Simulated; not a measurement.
C2H8O2Si (`CO[SiH2]OC`). Total charge 0; spin multiplicity 1. Geometry: relaxed with PBE0-D4/def2-TZVP. It is one conformer, not always the lowest.

```xyz
13

C     1.585   -1.386   -0.803
O     0.948   -0.594    0.169
Si   -0.652   -0.629    0.512
O    -1.091    0.801    1.156
C    -0.957    2.031    0.478
H     1.834   -2.375   -0.404
H     2.512   -0.892   -1.101
H     0.960   -1.519   -1.695
H    -1.376   -0.895   -0.767
H    -0.982   -1.642    1.540
H     0.095    2.313    0.382
H    -1.476    2.797    1.056
H    -1.402    1.990   -0.523
```

What is the dipole moment at ωB97M-V/def2-TZVPP? (An estimate is asked.)

The calculation gave: 1.70 D, with components (0.52, 0.04, -1.62) D in this frame, pointing from negative to positive charge.

And with PBE, r2SCAN, B3LYP? (Estimate.)

The calculation gave: PBE 1.58 D, r2SCAN 1.64 D, B3LYP 1.69 D.

Give the Mulliken charges with ωB97M-V, B3LYP, r2SCAN in def2-TZVPP. (Best estimate.)

Computed: 
```tsv
atom	ωB97M-V	B3LYP	r2SCAN
C1	-0.17	-0.12	0.01
O2	-0.37	-0.38	-0.38
Si3	0.51	0.60	0.60
O4	-0.37	-0.38	-0.38
C5	-0.19	-0.13	0.00
H6	0.12	0.10	0.06
H7	0.12	0.11	0.06
H8	0.11	0.09	0.06
H9	-0.07	-0.12	-0.12
H10	-0.05	-0.10	-0.10
H11	0.13	0.11	0.07
H12	0.13	0.11	0.07
H13	0.11	0.09	0.05
```

B3LYP here is the variant with VWN-RPA as its local correlation; programs differ in this.

Wall-clock times of runs on this molecule (13 atoms): PBE0-D4/def2-TZVPP single point, 12 s; wB97M-V/def2-TZVPP single point, 14 s; PBE0-D4/def2-TZVP relaxation, 54 s. They ran on one NVIDIA H100 GPU, with 2 threads of AMD EPYC 7R13. The hosts and some GPUs were shared, and the program was a development build.
